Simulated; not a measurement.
Ionisation ladder of polonium, from Po LXVII to Po LXXXIV. Each ion is in the ground configuration listed by NIST, and IE = E(next ion) - E(this ion), with E = 0 for the bare nucleus. Calculated with a radial shooting solver on a logarithmic mesh with Libxc functionals: Dirac Kohn-Sham, BLYP, spin-unpolarised, spherical densities, finite nucleus; open shells fill j = l - 1/2 first; Fermi nuclear charge, rms radius 5.5628 fm.

[
 {"species": "Po LXVII", "configuration": "[Ar]", "E (hartree)": "-17293.3478", "IE, Delta-SCF (eV)": "7819.9", "IE, NIST (eV)": "7810", "kind": "theory", "error (eV)": "+9.9"},
 {"species": "Po LXVIII", "configuration": "[Ne] 3s2 3p5", "E (hartree)": "-17005.9714", "IE, Delta-SCF (eV)": "7964.2", "IE, NIST (eV)": "7950", "kind": "theory", "error (eV)": "+14.2"},
 {"species": "Po LXIX", "configuration": "[Ne] 3s2 3p4", "E (hartree)": "-16713.2924", "IE, Delta-SCF (eV)": "8108.9", "IE, NIST (eV)": "8100", "kind": "theory", "error (eV)": "+8.9"},
 {"species": "Po LXX", "configuration": "[Ne] 3s2 3p3", "E (hartree)": "-16415.2965", "IE, Delta-SCF (eV)": "8253.8", "IE, NIST (eV)": "8240", "kind": "theory", "error (eV)": "+13.8"},
 {"species": "Po LXXI", "configuration": "[Ne] 3s2 3p2", "E (hartree)": "-16111.9754", "IE, Delta-SCF (eV)": "9085.5", "IE, NIST (eV)": "9050", "kind": "theory", "error (eV)": "+35.5"},
 {"species": "Po LXXII", "configuration": "[Ne] 3s2 3p1", "E (hartree)": "-15778.0911", "IE, Delta-SCF (eV)": "9244.1", "IE, NIST (eV)": "9220", "kind": "theory", "error (eV)": "+24.1"},
 {"species": "Po LXXIII", "configuration": "[Ne] 3s2", "E (hartree)": "-15438.3771", "IE, Delta-SCF (eV)": "9587.7", "IE, NIST (eV)": "9550", "kind": "theory", "error (eV)": "+37.7"},
 {"species": "Po LXXIV", "configuration": "[Ne] 3s1", "E (hartree)": "-15086.0374", "IE, Delta-SCF (eV)": "9729.8", "IE, NIST (eV)": "9710", "kind": "theory", "error (eV)": "+19.8"},
 {"species": "Po LXXV", "configuration": "[Ne]", "E (hartree)": "-14728.4736", "IE, Delta-SCF (eV)": "20715", "IE, NIST (eV)": "20670", "kind": "theory", "error (eV)": "+44.5"},
 {"species": "Po LXXVI", "configuration": "[He] 2s2 2p5", "E (hartree)": "-13967.2287", "IE, Delta-SCF (eV)": "21102", "IE, NIST (eV)": "21050", "kind": "theory", "error (eV)": "+52.0"},
 {"species": "Po LXXVII", "configuration": "[He] 2s2 2p4", "E (hartree)": "-13191.7445", "IE, Delta-SCF (eV)": "21491", "IE, NIST (eV)": "21470", "kind": "theory", "error (eV)": "+21.0"},
 {"species": "Po LXXVIII", "configuration": "[He] 2s2 2p3", "E (hartree)": "-12401.9662", "IE, Delta-SCF (eV)": "21881", "IE, NIST (eV)": "21860", "kind": "theory", "error (eV)": "+20.9"},
 {"species": "Po LXXIX", "configuration": "[He] 2s2 2p2", "E (hartree)": "-11597.8577", "IE, Delta-SCF (eV)": "24965", "IE, NIST (eV)": "24860", "kind": "theory", "error (eV)": "+104.9"},
 {"species": "Po LXXX", "configuration": "[He] 2s2 2p1", "E (hartree)": "-10680.4153", "IE, Delta-SCF (eV)": "25422", "IE, NIST (eV)": "25360", "kind": "theory", "error (eV)": "+62.4"},
 {"species": "Po LXXXI", "configuration": "[He] 2s2", "E (hartree)": "-9746.1602", "IE, Delta-SCF (eV)": "26089", "IE, NIST (eV)": "25990", "kind": "theory", "error (eV)": "+98.6"},
 {"species": "Po LXXXII", "configuration": "[He] 2s1", "E (hartree)": "-8787.4232", "IE, Delta-SCF (eV)": "26434", "IE, NIST (eV)": "26390.4", "kind": "theory", "error (eV)": "+43.8"},
 {"species": "Po LXXXIII", "configuration": "[He]", "E (hartree)": "-7815.9844", "IE, Delta-SCF (eV)": "105638", "IE, NIST (eV)": "105064.3", "kind": "theory", "error (eV)": "+573.4"},
 {"species": "Po LXXXIV", "configuration": "1s1", "E (hartree)": "-3933.8704", "IE, Delta-SCF (eV)": "107046", "IE, NIST (eV)": "106983.4", "kind": "theory", "error (eV)": "+62.7"}
]

Reference values: NIST Atomic Spectra Database (exp. = measured, semi-emp. = semi-empirical, theory = theoretical value adopted there). The ionisation energy per charge of the ion left behind rises most, in proportion, at Po LXXXIII ([He]), from 322.37 to 1272.7 eV. Spin polarisation and multiplet splitting are left out, so open shells lie too high by an amount that depends on their filling.

Beside tabulated values, note that spin-unpolarised runs miss the spin-polarisation part of the exchange energy of open shells.

Cost: 18 timed runs behind this took 0.02 to 0.06 s of wall time each (median 0.04 s), on one thread (processor not recorded).
